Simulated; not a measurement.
Consider the ligand exchange at the Si–C bond: `F[SiH2]C[SiH2]F` + `O[SiH2]F` → `F[SiH2]O[SiH2]F` + `C[SiH2]F`.

Isolated molecules relaxed with PBE0-D4/def2-TZVP; ΔE leaves out vibrations. CCSD(T)/CBS adds triple-zeta CCSD(T) − MP2 to the extrapolated MP2 energy (def2 sets, frozen cores). Functionals use def2-TZVPP. One conformer a species, not always the lowest.

`F[SiH2]C[SiH2]F`:

Cartesian coordinates in Å:
```
F -0.845 1.875 2.069
Si -0.868 0.498 1.251
C 0.406 0.575 -0.096
Si 0.567 -0.923 -1.180
F 1.707 -0.656 -2.273
H -2.232 0.334 0.692
H -0.570 -0.594 2.210
H 1.381 0.766 0.367
H 0.173 1.434 -0.736
H -0.694 -1.196 -1.910
H 0.975 -2.113 -0.394
```

`O[SiH2]F`:

Cartesian coordinates in Å:
```
O -0.396 1.187 -0.233
Si -0.020 -0.338 0.201
F 1.506 -0.443 0.655
H -0.046 1.538 -1.053
H -0.869 -0.661 1.362
H -0.175 -1.282 -0.931
```

`F[SiH2]O[SiH2]F`:

```xyz
9

F     0.981    1.071    1.900
Si    1.277   -0.147    0.916
O    -0.042   -0.441    0.020
Si   -1.289    0.019   -0.910
F    -0.774    1.061   -1.999
H     2.405    0.244    0.047
H     1.556   -1.338    1.740
H    -1.801   -1.167   -1.624
H    -2.313    0.698   -0.090
```

`C[SiH2]F`:

Z-matrix (Å, degrees):
```
C
Si 1 1.853
H 1 1.094 2 110.1
H 1 1.092 2 111.0 3 -119.6
H 1 1.092 2 111.1 3 119.7
F 2 1.604 1 109.4 3 179.8
H 2 1.485 1 111.5 3 61.3
H 2 1.485 1 111.5 3 -61.7
```

CCSD(T)/CBS gives -28.4 kcal/mol.

Question: Another level gave -30.2 kcal/mol. Which?
A. PBE/def2-TZVPP
B. BHLYP/def2-TZVPP
C. r2SCANh-D4/def2-TZVPP
D. CAM-B3LYP/def2-TZVPP

Answer: D. CAM-B3LYP -30.2, BHLYP -31.4, r2SCANh-D4 -28.2, PBE -25.3 kcal/mol.

Question: What do rigid-rotor, harmonic-oscillator terms from PBE0-D4/def2-TZVP frequencies (298.15 K, 1 bar) make of the CCSD(T)/CBS value? (An estimate is asked.)

Answer: The calculation gave: ΔZPE = +0.4 kcal/mol, ΔH = -27.9 kcal/mol, ΔS = 10 J/(mol·K), ΔG = -28.6 kcal/mol. Modes under 50 cm⁻¹ make the entropy rough.

Largest T1 diagnostic among the species: 0.012.

Leaving LDA and LC-ωPBE aside and taking each functional with its dispersion term where it has one, the values, not all of them listed here, spread over 6.2 kcal/mol, from BHLYP-D4 to revPBE-D4. From PBE to PBE0 (25 % exact exchange), in def2-TZVPP and without D4, ΔE moves by −1.2 kcal/mol. In def2-TZVPP, CCSD(T) changes the Hartree–Fock value by +5.5 kcal/mol (the triples alone add +0.8 kcal/mol) and MP2 changes it by +5.5 kcal/mol.

CCSD(T)/CBS has its own doubt, a few kJ/mol and more with outer-core shells, so smaller differences from it don't rank the levels.

Wall-clock times of runs on species here (6 to 11 atoms): revPBE-D4/def2-TZVPP single point (4 runs), 1.1 to 2.6 s each on 2 to 4 threads; LC-wPBE/def2-TZVPP single point, 2 s on 4 threads; PBE0-D4/def2-TZVPP single point (4 runs), 1.4 to 3.9 s each on 2 to 4 threads; r2SCANh-D4/def2-TZVPP single point (4 runs), 3 to 7 s each on 2 to 4 threads; PBE0-D4/def2-TZVP relaxation (4 runs), 10 to 38 s each on 2 to 4 threads; PBE0-D4/def2-TZVP vibrational analysis (4 runs), 38 s to 2.6 min each on 2 to 4 threads. They ran on AMD EPYC 7R13 or AMD EPYC 9B14 (where recorded). Some hosts were shared with other jobs. The program was a development build.
